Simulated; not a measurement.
Species: neutral sulfur. Configuration: [He] 2s2 2p5 3s2 3p4 4p1 (not the ground configuration).

Method: scalar-relativistic Kohn-Sham, r2SCAN, spin-polarised, spherical densities, finite nucleus; open shells are filled with parallel spins first; meta-GGA in the generalised Kohn-Sham scheme; Fermi nuclear charge, rms radius 3.2611 fm; computed with a radial shooting solver on a logarithmic mesh with Libxc functionals.

Energy parts (hartree):
| part | energy |
|---|---|
| total | -392.89958 |
| kinetic | 394.45924 |
| electron-nucleus | -926.44518 |
| Hartree | 163.51574 |
| exchange-correlation | -24.42938 |

Orbitals (lengths in bohr, moments of r in powers of bohr; <r^-3> diverges for s and p1/2):
| orbital | occ. | eigenvalue (hartree) | <1/r> | <r^-3> |
|---|---|---|---|---|
| 1s up | 1 | -90.55983 | 15.66 | - |
| 1s down | 1 | -90.44045 | 15.67 | - |
| 2s up | 1 | -9.09760 | 3.162 | - |
| 2s down | 1 | -8.91355 | 3.139 | - |
| 2p up | 3 | -7.07879 | 3.052 | 87.16 |
| 2p down | 2 | -6.85182 | 3.030 | 85.81 |
| 3s up | 1 | -1.05863 | 0.8964 | - |
| 3s down | 1 | -0.93876 | 0.8772 | - |
| 3p up | 3 | -0.60850 | 0.7853 | 7.857 |
| 3p down | 1 | -0.49645 | 0.7600 | 7.383 |
| 4p up | 1 | -0.05274 | 0.1661 | 0.2731 |

The highest occupied level is 4p up at -1.435 eV. Summed over all electrons, <r^2> = 82.27 bohr^2, which gives a Langevin (diamagnetic) susceptibility term of -65.2 x 10^-6 cm^3/mol.

Time and hardware: the run behind this took 0.46 s of wall time on one thread (processor not recorded).
